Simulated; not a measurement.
Reactions of CH9Al3Si, SMILES `C[SiH2][Al]([AlH2])[AlH2]`.

Computed with an electronic-structure code on PBE0-D4/def2-TZVP structures; ΔE is electronic, products minus reactants. CCSD(T)/CBS is the MP2 limit (def2-TZVPP, def2-QZVPP) plus CCSD(T) − MP2 in def2-TZVPP, frozen cores. This one scheme is used for every species. Double bonds are as drawn, so ΔE can hold a change between cis and trans. DFT in def2-TZVPP. For Ge outer-core shells are correlated without core-valence functions, which leaves a few kJ/mol of doubt a bond. Scalar relativity is left out up to krypton. Each species was taken in one conformer, which may not be the lowest.

| reaction | PBE-D4 (kcal/mol) | ωB97M-V (kcal/mol) | CCSD(T)/CBS(def2) (kcal/mol) |
| --- | --- | --- | --- |
| `C[SiH2][Al]([AlH2])[AlH2]` + `N=C[SiH3]` → `[AlH2]/[N]=C\[SiH3]` + `C[SiH2][AlH][AlH2]` | -12.8 | -17.7 | -15.0 |
| `C[SiH2][Al]([AlH2])[AlH2]` + `BBO` → `BB[O][AlH2]` + `C[SiH2][AlH][AlH2]` | -22.8 | -30.7 | -28.6 |
| `C[SiH2][Al]([AlH2])[AlH2]` + `N[SiH2]S` → `N[SiH2][S][AlH2]` + `C[SiH2][AlH][AlH2]` | -23.5 | -29.0 | -27.1 |
| `C[SiH2][Al]([AlH2])[AlH2]` + `[SiH3][GeH3]` → `[AlH2][SiH2][GeH3]` + `C[SiH2][AlH][AlH2]` | 2.5 | 0.8 | 1.7 |
| `C[SiH2][Al]([AlH2])[AlH2]` + `C=CS` → `C=[C]([AlH2])S` + `C[SiH2][AlH][AlH2]` | 3.5 | -2.2 | -0.1 |
| `C[SiH2][Al]([AlH2])[AlH2]` + `O/C=N/[SiH3]` → `[AlH2][O]/C=N\[SiH3]` + `C[SiH2][AlH][AlH2]` | -17.9 | -25.8 | -24.0 |

Largest T1 diagnostic: 0.015, for `[AlH2]/[N]=C\[SiH3]`.

Wall-clock times of runs on species here (7 to 14 atoms): PBE-D4/def2-TZVPP single point (14 runs), 0.7 to 4.9 s each on 2 to 4 threads; CCSD(T)/def2-QZVPP single point, 5.6 min on 4 threads. They ran on various Arm Neoverse and Intel Xeon processors (where recorded). Some hosts were shared with other jobs. The program was a development build.
